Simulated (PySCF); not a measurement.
All of these have the formula C4H6F2O2. Method used: TDDFT PBE0/def2-SVPD, vertical, gas phase, core orbitals frozen in the response in PySCF 2.14.0, density-fitted response routines. Geometries: GFN2-xTB; one conformer of each isolated species. Triplets are in the Tamm–Dancoff approximation.

A. `C=C(F)OCOCF`
B. `FC1(F)COCOC1`
C. `O=C(O)CCC(F)F`

Lowest singlet levels (six at most, fewer where fewer were computed) with oscillator strengths:

1. 5.95 eV (f 0.000); 7.55 eV (f 0.054); 8.14 eV (f 0.008); 8.30 eV (f 0.007); 8.61 eV (f 0.003); 8.78 eV (f 0.131); T1 5.41 eV
2. 7.53 eV (f 0.000); 7.91 eV (f 0.035); 8.10 eV (f 0.005); 8.45 eV (f 0.004); 8.46 eV (f 0.020); 8.55 eV (f 0.061); T1 7.35 eV
3. 6.37 eV (f 0.030); 7.19 eV (f 0.352); 7.23 eV (f 0.066); 7.40 eV (f 0.052); 7.71 eV (f 0.007); 7.74 eV (f 0.003); T1 4.47 eV

Question: Which spectrum belongs to which structure?

Answer: 1 = C, 2 = B, 3 = A.
- A: S1 at 6.37 eV, HOMO→LUMO (88%); Löwdin shares by element: HOMO carbon 61% or more, oxygen 20% or more, fluorine 6% or more; LUMO carbon 54% (atoms not listed hold the other 46%); HOMO -7.04 and LUMO 0.50 eV.
- B: S1 at 7.53 eV, HOMO→LUMO (92%); Löwdin shares by element: HOMO oxygen 58%, carbon 18% or more (atoms not listed hold the other 25%); LUMO carbon 37% or more, hydrogen 11% or more (atoms not listed hold the other 53%); HOMO -8.22 and LUMO 0.54 eV; point group Cs, 1 of its 6 listed states under f = 0.0005.
- C: S1 at 5.95 eV, HOMO→LUMO (96%); S1 has the pattern of n→π* at C=O; HOMO -8.57 and LUMO -0.30 eV.

Timing: 3 timed runs behind this (TDDFT PBE0/def2-SVPD; inputs of 14 atoms) needed 42 to 67 s of wall time each, on one thread of Arm Neoverse N1 or Arm Neoverse V2 (where recorded). Some hosts were shared with other jobs, which can slow a run.
